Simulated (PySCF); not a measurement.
## Dipole polarisabilities along the alkaline earths, charge +1

Calculated with PySCF 2.14 for the ground configurations, without spin-orbit coupling: coupled response for Hartree-Fock and DFT. Mean α in bohr³, C₆ of like pairs in atomic units.

```json
{"species": "Be+ [He] 2s1 (aug-cc-pCVTZ, non-relativistic)", "α UHF": "24.89", "α PBE": "21.61", "α PBE0": "22.31", "C₆ UHF": "70.91", "C₆ PBE": "57.67", "C₆ PBE0": "60.43"}
{"species": "Mg+ [Ne] 3s1 (aug-cc-pCVTZ, non-relativistic)", "α UHF": "38.79", "α PBE": "33.52", "α PBE0": "35.05", "C₆ UHF": "179.4", "C₆ PBE": "144.1", "C₆ PBE0": "153.9"}
{"species": "Ca+ [Ar] 4s1 (aug-cc-pwCVTZ-X2C, spin-free X2C)", "α UHF": "96.31", "α PBE": "79.30", "α PBE0": "84.51", "C₆ UHF": "763.3", "C₆ PBE": "576.2", "C₆ PBE0": "630.7"}
{"species": "Sr+ [Kr] 5s1 (aug-cc-pwCVTZ-X2C, spin-free X2C)", "α UHF": "120.7", "α PBE": "95.22", "α PBE0": "102.4", "C₆ UHF": "1147", "C₆ PBE": "826.4", "C₆ PBE0": "912.2"}
{"species": "Ba+ [Xe] 6s1 (aug-cc-pwCVTZ-X2C, spin-free X2C)", "α UHF": "173.2", "α PBE": "130.7", "α PBE0": "142.0", "C₆ UHF": "2075", "C₆ PBE": "1422", "C₆ PBE0": "1587"}
{"species": "Ra+ [Rn] 7s1 (aug-cc-pwCVTZ-X2C, spin-free X2C)", "α UHF": "143.6", "α PBE": "n/a", "α PBE0": "n/a", "C₆ UHF": "1761", "C₆ PBE": "n/a", "C₆ PBE0": "n/a"}
```

The values depend on the diffuse functions of the basis.
